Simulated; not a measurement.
Species: the nitrogen ion N4+. Configuration: [He] 2s1.

All-electron calculation, scalar-relativistic Kohn-Sham, SOGGA, spin-polarised, spherical densities, finite nucleus; open shells are filled with parallel spins first; Fermi nuclear charge, rms radius 2.5582 fm. Program: a radial shooting solver on a logarithmic mesh with Libxc functionals.

Energy parts (hartree):
| part | energy |
|---|---|
| total | -48.14343 |
| kinetic | 48.14520 |
| electron-nucleus | -102.91639 |
| Hartree | 11.07553 |
| exchange-correlation | -4.44777 |

Orbitals (lengths in bohr, moments of r in powers of bohr; r(90%) holds 90 % of the orbital's charge):
\begin{tabular}{lrrrrr}
orbital & occ. & eigenvalue (hartree) & <1/r> & <r^4> & r(90%) \\ \hline
1s up & 1 & -17.57463 & 6.656 & 0.01301 & 0.410 \\
1s down & 1 & -17.52474 & 6.654 & 0.01290 & 0.409 \\
2s up & 1 & -3.27688 & 1.392 & 2.773 & 1.61 \\
2p up & 0 & -2.90012 & 1.315 & 2.370 & 1.55 \\
3d up & 0 & -1.08569 & 0.5434 & 47.31 & 3.27 \\
\end{tabular}

The highest occupied level is 2s up at -89.168 eV. Spin moment in Bohr magnetons: 1.

The calculation behind this took 0.09 s on one thread (processor not recorded).
